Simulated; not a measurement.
Q: These are the eigenvalues of the occupied orbitals of an atom or ion with whole-number occupations (hartree). Method: Dirac Kohn-Sham, PBE, spin-unpolarised, spherical densities, finite nucleus; Fermi nuclear charge, rms radius of each element as measured or else 0.836 A^(1/3) + 0.57 fm; computed with a radial shooting solver on a logarithmic mesh with Libxc functionals.

| orbital | eigenvalue |
|---|---|
| 1s1/2 | -4584.848 |
| 2s1/2 | -949.3989 |
| 2p1/2 | -920.9729 |
| 2p3/2 | -764.2658 |
| 3s1/2 | -317.1632 |
| 3p1/2 | -304.3543 |
| 3p3/2 | -267.0685 |
| 3d3/2 | -247.0981 |
| 3d5/2 | -239.5605 |
| 4s1/2 | -146.4343 |
| 4p1/2 | -140.6764 |
| 4p3/2 | -128.4602 |
| 4d3/2 | -119.6371 |

Which element is it, and in what charge state? The configuration may be excited. Open shells, if any, fill j = l - 1/2 first.

A: Z = 94, plutonium, charge +54: Pu54+ in [Kr] 4d4. The list shows which subshells hold electrons but not how many an open one holds; the 1s level, -4584.8 hartree, gives Z - s = 95.8 by -(Z - s)^2/2, which with screening and relativity narrows Z to a few neighbours, and the depths of the outer levels then fix element, charge and occupations together.

The run behind this took 0.09 s of wall time on one thread (processor not recorded).
